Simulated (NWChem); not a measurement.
Molecule: BNH₆O; SMILES of its parts BO.N

```xyz
9

B     -0.6501     0.2164     0.0120
H     -1.3096     0.0803     1.0430
H     -1.3192     0.1421    -1.0226
O      0.3235     1.2578     0.0750
H      0.3782     1.7261    -0.7591
N      0.2321    -1.2192     0.0042
H      0.8228    -1.2995    -0.8246
H     -0.3787    -2.0351     0.0521
H      0.8440    -1.2242     0.8217
```
Atoms are numbered in this order, from 1.

Results from NWChem. Medium grid unless said otherwise, to which SCAN and Minnesota functionals are sensitive. The geometry was optimised at PBE0/def2-SVP. Hybrids' shares of exact exchange are those that their runs print; pure functionals count as 0. The functionals differ in more than this share.

```csv
row,share of exact exchange,highest occupied level (eV)
PBE/def2-SVP,0.00,-5.18
r2SCAN/def2-SVP,0.00,-5.54
B3LYP/def2-SVP,0.20,-6.50
B3PW91/def2-SVP,0.20,-6.49
M05-2X/def2-SVP,0.56,withheld
Hartree-Fock/def2-SVP,1.00,-10.53
```

**Question.** Fit a straight line of the last column on the one before it, predict the withheld value, and compare with the run.

**Answer.** 
1. Means of the 5 shown rows: x = 0.280, y = -6.848. Slope Σ(x − x̄)(y − ȳ)/Σ(x − x̄)² = -3.541/0.6880 = -5.147; intercept -5.407.
2. The shown rows scatter about the line by 0.124 (root mean square); the largest residual is +0.23, at PBE/def2-SVP.
3. At x = 0.56 (M05-2X/def2-SVP; inside the shown range) the line gives -8.29.
4. The run gives -8.28, +0.01 from the line, 0.1 times the scatter.
